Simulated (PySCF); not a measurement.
**Ra (radium, neutral) across methods**

[Rn] 7s1 8s1, high-spin 3S determinant (an excited configuration). All numbers are calculated (PySCF 2.14, scalar relativity by spin-free X2C-1e, in aug-cc-pVDZ-X2C).

```
 method   E (hartree)  mean ε 6p β (eV)  mean ε 7s α (eV)  mean ε 8s α (eV)  Σ⟨r²⟩ (bohr²)   ⟨S²⟩
r2SCAN0     -24978.12           -21.591            -6.024            -1.389          217.6  2.001
 PBEsol     -24971.76           -19.713            -5.396            -1.290          210.9  2.000
   PBE0     -24978.34           -21.189            -5.848            -1.488          213.9  2.000
   MN15     -24995.23           -22.005            -6.242            -1.254          203.2  2.000
    UHF  -24971.69992           -24.581            -6.976            -1.796          223.7  2.001
 r2SCAN     -24978.44           -20.273            -5.517            -1.220          219.9  2.001
    PBE     -24978.76           -19.655            -5.336            -1.304          211.5  2.000
    LDA     -24964.13           -19.842            -5.528            -1.290          206.3  2.000
```

Spin-orbit coupling, which splits the p, d and f shells strongly at this Z, is absent. The outer electron is Rydberg-like, and this basis confines it to a smaller radius and binds it less than a complete one would.
